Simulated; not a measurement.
The program was given this input:
Input:
```yaml
crystal:
  periodic: [false, false, false]
  atoms:
    - {symbol: B, position_ang: [-0.00000000, -0.00000000, -1.05967647]}
    - {symbol: F, position_ang: [0.00000000, 0.00000000, 0.58870915]}
basis:
  gaussian:
    orbitals: 6-31G__.json
hamiltonian:
  xc: cam_b3lyp
total_charge: -1
magnetization: {spin_polarized: true, initial_magnetization: 1}
accuracy: high
```
The basis file holds 6-31G** in the JSON format of the Basis Set Exchange, with Cartesian d functions. The B–F distance is held fixed, much longer than the equilibrium bond of neutral BF.

Q: Give the number of basis functions at the level CAM-B3LYP/6-31G**.

A: 30

Q: Give the <S^2> at the level CAM-B3LYP/6-31G**.

A: 0.754

A gas-phase anion may not be bound at this level; its values then depend on the basis.
